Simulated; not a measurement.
All-electron atom: U3+ in [Rn] 5f3.

Calculated with a radial shooting solver on a logarithmic mesh with Libxc functionals: Dirac Kohn-Sham, BLYP, spin-unpolarised, spherical densities, point nucleus; open shells fill j = l - 1/2 first.

Energy parts (eV):
total: -764174.09
kinetic: 937959.91
electron-nucleus: -1972056.84
Hartree: 282968.27
exchange-correlation: -13045.43

Orbitals (lengths in bohr, moments of r in powers of bohr; <r^-3> diverges for s and p1/2):
orbital  occ.  eigenvalue (eV)      <r^2>      <r>       <r^4>  <r^-3>
1s1/2       2        -115867.0  0.0002613  0.01364   1.953e-07       -
2s1/2       2        -21656.31   0.003852  0.05648  0.00002652       -
2p1/2       2        -20878.09   0.002656  0.04575  0.00001519       -
2p3/2       4        -17047.28   0.003821  0.05599  0.00002871   35340
3s1/2       2        -5482.418    0.02492   0.1471   0.0009440       -
3p1/2       2        -5129.915    0.02240   0.1382   0.0008016       -
3p3/2       4        -4247.235    0.02853   0.1566    0.001275    8763
3d3/2       4        -3691.245    0.02141   0.1351   0.0008070    1559
3d5/2       6        -3512.275    0.02304   0.1405   0.0009216    1200
4s1/2       2        -1412.896     0.1157   0.3199     0.01919       -
4p1/2       2        -1254.337     0.1155   0.3183     0.01957       -
4p3/2       4        -1024.207     0.1431   0.3549     0.02986    2310
4d3/2       4        -772.3388     0.1426   0.3517     0.03138   385.5
4d5/2       6        -730.0500     0.1513   0.3626     0.03527   288.7
4f5/2       6        -399.0657     0.1453   0.3521     0.03779   71.15
4f7/2       8        -388.0515     0.1497   0.3575     0.04000   66.59
5s1/2       2        -330.8483     0.4983   0.6675      0.3484       -
5p1/2       2        -269.4021     0.5423   0.6949      0.4202       -
5p3/2       4        -214.9530     0.6729   0.7742      0.6478   544.3
5d3/2       4        -125.3096     0.8572   0.8686       1.112   74.78
5d5/2       6        -117.2536     0.9139   0.8969       1.266   55.20
6s1/2       2         -69.8178      2.407    1.469       8.259       -
6p1/2       2         -51.9831      2.995    1.635       13.12       -
6p3/2       4         -42.8446      3.846    1.853       21.64   88.53
5f5/2       3         -25.6344      2.414    1.409       11.86   5.934
5f7/2       0         -24.7677      2.541    1.445       13.20   5.409

The highest occupied level is 5f5/2 at -25.634 eV. The density falls to 0.001 e/bohr^3 at r = 3.63 bohr. Summed over all electrons, <r^2> = 52.16 bohr^2, which gives a Langevin (diamagnetic) susceptibility term of -41.3 x 10^-6 cm^3/mol.

Time and hardware: the calculation behind this took 0.28 s of wall time on one thread (processor not recorded).
